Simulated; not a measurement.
Species: Au IV. Configuration: [Kr] 4d10 4f14 5s1.5 5p6 5d8.5 (fractional occupations, a model configuration).

All-electron calculation, scalar-relativistic Kohn-Sham, PBEsol, spin-unpolarised, spherical densities, finite nucleus; Fermi nuclear charge, rms radius 5.4371 fm. Program: a radial shooting solver on a logarithmic mesh with Libxc functionals.

Energy parts (hartree):
part                       energy
total                 -18998.0784
kinetic                21242.2901
electron-nucleus      -47161.1184
Hartree                 7276.4289
exchange-correlation    -355.6790

Orbitals (lengths in bohr, moments of r in powers of bohr; <r^-3> diverges for s and p1/2):
| orbital | occ. | eigenvalue (hartree) | <r^-3> | <1/r> | <r^4> |
|---|---|---|---|---|---|
| 1s | 2 | -2967.600 | - | 95.67 | 4.253e-07 |
| 2s | 2 | -524.8352 | - | 22.44 | 0.00006232 |
| 2p | 6 | -454.1377 | 25470 | 19.97 | 0.00005054 |
| 3s | 2 | -124.9623 | - | 8.318 | 0.002254 |
| 3p | 6 | -104.4452 | 5825 | 7.591 | 0.002476 |
| 3d | 10 | -82.47274 | 723.9 | 7.145 | 0.001903 |
| 4s | 2 | -28.22742 | - | 3.566 | 0.05054 |
| 4p | 6 | -21.49554 | 1403 | 3.221 | 0.06755 |
| 4d | 10 | -13.40020 | 152.5 | 2.887 | 0.09342 |
| 4f | 14 | -4.40877 | 29.46 | 2.466 | 0.1833 |
| 5s | 1.5 | -5.36826 | - | 1.470 | 1.311 |
| 5p | 6 | -3.56074 | 243.9 | 1.254 | 2.384 |
| 5d | 8.5 | -1.52050 | 16.19 | 0.9157 | 9.072 |

The highest occupied level is 5d at -41.375 eV. Summed over all electrons, <r^2> = 37.79 bohr^2, which gives a Langevin (diamagnetic) susceptibility term of -29.9 x 10^-6 cm^3/mol. The density falls to 0.001 e/bohr^3 at r = 3.28 bohr. The electron density at the nucleus is 2.298e+06 e/bohr^3 (large components only).

The run behind this took 0.11 s of wall time on one thread (processor not recorded).
